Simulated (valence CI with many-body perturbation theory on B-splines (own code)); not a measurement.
Cn³⁰⁺: calculated level list

Calculated by valence CI with perturbative core correlation (CI+MBPT): four valence electrons over a frozen Dirac-Fock core [Xe] 4f14 5d10, radial functions for each j: 8 s, 8 p, 9 d, 9 f, 6 g, 3 h, 2 i, with the one-electron correlation potential Σ1, the two-electron term Σ2, the three-electron term Σ3, Breit, model QED; selected CI, second order for the rest, scaled by the run's own slope (own B-spline code, finite nucleus).

The last digits are not significant, and no measured levels were compared; by estimate large intervals hold to a few tenths of a per cent, small ones and those within an open d or f shell to about a per cent. Core correlation moves these levels by up to 14000 cm⁻¹, and in measured spectra 5 to 20 % of such shifts remained as error; rates that hang on mixing are uncertain with them. The start configuration was taken from a lighter ion of the sequence.

Levels 1 to 45 of 68, with energies above the lowest level, (5f5/2^4) J=4. "Leading %" is the weight of the configuration and term that name the level; weights of strongly mixed levels are sums over their largest components and can fall short. In the jj column 3d3/2^4 stands for four electrons in 3d with j = 3/2. Lifetimes count E1, E2, E3, M1 and M2 decay at the calculated energies, and are blank where another channel may lead or the interval is too uncertain; long ones can be off by a factor of two.

```tsv
No.	Configuration	Term	J	E (cm⁻¹)	Leading %	Leading jj	Lifetime
1	5f4	5I	4	0.0	43	5f5/2^4 (93 %)	
2	5f4	3F	2	20352	37	5f5/2^4 (97 %)	116 s
3	5f4	5I	5	54283	72	5f5/2^3 5f7/2 (95 %)	163 μs
4	5f3 6s	5I°	4	61298	66	5f5/2^3 6s (94 %)	298 μs
5	5f4	3P	0	63578	57	5f5/2^4 (95 %)	592 ms
6	5f4	5I	4	67040	33	5f5/2^3 5f7/2 (91 %)	197 μs
7	5f4	5F	1	70358	61	5f5/2^3 5f7/2 (98 %)	379 μs
8	5f4	3K	6	73301	40	5f5/2^3 5f7/2 (88 %)	5.79 ms
9	5f3 6s	5I°	5	73772	34	5f5/2^3 6s (94 %)	906 μs
10	5f4	3G	3	77195	42	5f5/2^3 5f7/2 (98 %)	473 μs
11	5f4	3L	7	77924	36	5f5/2^3 5f7/2 (94 %)	619 ms
12	5f4	5G	2	78061	41	5f5/2^3 5f7/2 (98 %)	379 μs
13	5f4	5G	3	80262	41	5f5/2^3 5f7/2 (98 %)	159 μs
14	5f4	3M	8	80994	32	5f5/2^3 5f7/2 (97 %)	3.96 s
15	5f4	3P	2	86126	30	5f5/2^3 5f7/2 (93 %)	934 μs
16	5f3 6s	5F°	1	90983	43	5f5/2^3 6s (94 %)	9.50 μs
17	5f4	3G	5	94406	25	5f5/2^3 5f7/2 (93 %)	949 μs
18	5f3 6s	3D°	2	96175	30	5f5/2^3 6s (94 %)	10.6 μs
19	5f4	3F	4	105170	26	5f5/2^3 5f7/2 (89 %)	1.67 ms
20	5f3 6s	5G°	2	107390	52	5f5/2^3 6s (92 %)	103 μs
21	5f4	5D	1	113520	63	5f5/2^3 5f7/2 (96 %)	258 μs
22	5f3 6s	5G°	3	114960	26	5f5/2^3 6s (91 %)	17.4 μs
23	5f4	5G	4	120960	25	5f5/2^3 5f7/2 (77 %)	542 μs
24	5f4	5I	6	121440	53	5f5/2^2 5f7/2^2 (86 %)	89.2 μs
25	5f4	3H	6	126410	30	5f5/2^3 5f7/2 (84 %)	479 μs
26	5f3 6s	5I°	6	128390	72	5f5/2^2 5f7/2 6s (95 %)	156 μs
27	5f3 6s	5I°	5	130580	56	5f5/2^2 5f7/2 6s (92 %)	86.9 μs
28	5f4	3G	5	130940	26	5f5/2^3 5f7/2 (68 %)	456 μs
29	5f4	5D	2	131700	40	5f5/2^3 5f7/2 (67 %)	363 μs
30	5f4	5I	7	131770	51	5f5/2^2 5f7/2^2 (89 %)	158 μs
31	5f4	5D	3	132290	28	5f5/2^3 5f7/2 (74 %)	673 μs
32	5f4	3M	8	137350	39	5f5/2^2 5f7/2^2 (93 %)	185 μs
33	5f4	3H	4	138020	28	5f5/2^2 5f7/2^2 (94 %)	55.9 μs
34	5f4	3I	5	140960	19	5f5/2^2 5f7/2^2 (89 %)	96.1 μs
35	5f4	5F	2	141390	54	5f5/2^2 5f7/2^2 (95 %)	74.4 μs
36	5f3 6s	3G°	4	142820	33	5f5/2^2 5f7/2 6s (95 %)	26.6 μs
37	5f4	3G	3	142910	46	5f5/2^2 5f7/2^2 (97 %)	92.0 μs
38	5f3 6s	5F°	2	146640	42	5f5/2^2 5f7/2 6s (96 %)	30.3 μs
39	5f4	3P	1	146990	62	5f5/2^2 5f7/2^2 (97 %)	81.2 μs
40	5f3 6s	5F°	3	147540	50	5f5/2^2 5f7/2 6s (97 %)	9.98 μs
41	5f3 6s	3I°	5	148760	42	5f5/2^2 5f7/2 6s (99 %)	25.6 μs
42	5f4	5S	2	149090	35	5f5/2^2 5f7/2^2 (86 %)	111 μs
43	5f4	3M	9	151830	72	5f5/2^2 5f7/2^2 (100 %)	226 μs
44	5f3 6s	5I°	7	152400	43	5f5/2^2 5f7/2 6s (86 %)	148 μs
45	5f4	3F	4	152530	43	5f5/2^2 5f7/2^2 (93 %)	95.2 μs
```

Where two levels of one J and parity lie close, their mixing, g and order are uncertain.

The ionisation energy to 5f3 4I°_9/2 of the next ion comes out as 835.31 eV. All 68 levels together are meant to be complete up to 173740 cm⁻¹.

The run behind this needed 6.7 min (wall time) on one thread of Intel Xeon at 2.3 GHz. The host was shared with other jobs, which can slow a run.
